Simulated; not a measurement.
Results of a calculation; reference values are marked as such.
Cf V, 94 electrons, occupied as [Rn] 5f8.

Level of theory: non-relativistic Kohn-Sham, LB94 model potential, spin-polarised, spherical densities, point nucleus; open shells are filled with parallel spins first (spin-orbit coupling, left out, can overturn this in heavy ions); relativity is left out, which matters for an element this heavy (a radial shooting solver on a logarithmic mesh with Libxc functionals).

Energy parts (hartree):
kinetic: 29865.4618
electron-nucleus: -70662.2376
Hartree: 11460.3701
(The LB94 potential has no energy functional, so no total or exchange-correlation energy is given.)

Orbitals (lengths in bohr, moments of r in powers of bohr; r(max) is where P^2 peaks; r(90%) holds 90 % of the orbital's charge):
\begin{tabular}{lrrrrrr}
orbital & occ. & eigenvalue (hartree) & r(max) & r(90%) & <1/r> & <r^4> \\ \hline
1s up & 1 & -4220.562 & 0.01024 & 0.0274 & 97.48 & 2.532e-07 \\
1s down & 1 & -4220.562 & 0.01024 & 0.0274 & 97.48 & 2.532e-07 \\
2s up & 1 & -743.6953 & 0.05529 & 0.0984 & 23.18 & 0.00003916 \\
2s down & 1 & -743.6974 & 0.05529 & 0.0984 & 23.18 & 0.00003916 \\
2p up & 3 & -721.4864 & 0.04275 & 0.0873 & 23.25 & 0.00002416 \\
2p down & 3 & -721.4879 & 0.04275 & 0.0873 & 23.25 & 0.00002416 \\
3s up & 1 & -193.0634 & 0.1488 & 0.232 & 9.182 & 0.001232 \\
3s down & 1 & -193.0427 & 0.1488 & 0.232 & 9.183 & 0.001232 \\
3p up & 3 & -181.9560 & 0.1392 & 0.224 & 9.156 & 0.001061 \\
3p down & 3 & -181.9387 & 0.1392 & 0.224 & 9.157 & 0.001061 \\
3d up & 5 & -161.1180 & 0.1082 & 0.200 & 9.118 & 0.0006674 \\
3d down & 5 & -161.1088 & 0.1081 & 0.200 & 9.118 & 0.0006671 \\
4s up & 1 & -51.90114 & 0.3224 & 0.477 & 4.202 & 0.02275 \\
4s down & 1 & -51.89263 & 0.3225 & 0.477 & 4.199 & 0.02278 \\
4p up & 3 & -46.63446 & 0.3184 & 0.480 & 4.133 & 0.02304 \\
4p down & 3 & -46.62473 & 0.3185 & 0.480 & 4.131 & 0.02307 \\
4d up & 5 & -36.76641 & 0.3050 & 0.482 & 3.998 & 0.02307 \\
4d down & 5 & -36.75278 & 0.3051 & 0.482 & 3.996 & 0.02310 \\
4f up & 7 & -23.00252 & 0.2547 & 0.474 & 3.792 & 0.02130 \\
4f down & 7 & -22.98063 & 0.2548 & 0.475 & 3.790 & 0.02133 \\
5s up & 1 & -12.80836 & 0.6504 & 0.959 & 1.996 & 0.3752 \\
5s down & 1 & -12.76170 & 0.6496 & 0.957 & 2.003 & 0.3714 \\
5p up & 3 & -10.68807 & 0.6670 & 1.00 & 1.909 & 0.4432 \\
5p down & 3 & -10.63537 & 0.6660 & 0.999 & 1.916 & 0.4379 \\
5d up & 5 & -6.92949 & 0.7070 & 1.12 & 1.716 & 0.6728 \\
5d down & 5 & -6.86316 & 0.7054 & 1.11 & 1.725 & 0.6614 \\
5f up & 7 & -2.48981 & 0.8240 & 1.54 & 1.296 & 2.499 \\
5f down & 1 & -2.39782 & 0.8185 & 1.54 & 1.306 & 2.514 \\
6s up & 1 & -3.23856 & 1.363 & 2.09 & 0.8791 & 8.296 \\
6s down & 1 & -3.13390 & 1.367 & 2.11 & 0.8702 & 8.679 \\
6p up & 3 & -2.60110 & 1.476 & 2.31 & 0.7927 & 12.41 \\
6p down & 3 & -2.50899 & 1.488 & 2.35 & 0.7795 & 13.24 \\
\end{tabular}

The highest occupied level is 5f down at -65.248 eV. The density falls to 0.001 e/bohr^3 at r = 3.29 bohr. The electron density at the nucleus is 6.81e+05 e/bohr^3. For comparison, the ionisation energy in NIST's Atomic Spectra Database is 52 eV (theoretical). In exact Kohn-Sham theory the highest level is minus the ionisation energy, but local and semilocal functionals leave it too shallow, through self-interaction and a potential that decays too fast; potentials with the right tail come closer.

The run behind this took 0.33 s of wall time on one thread (processor not recorded).
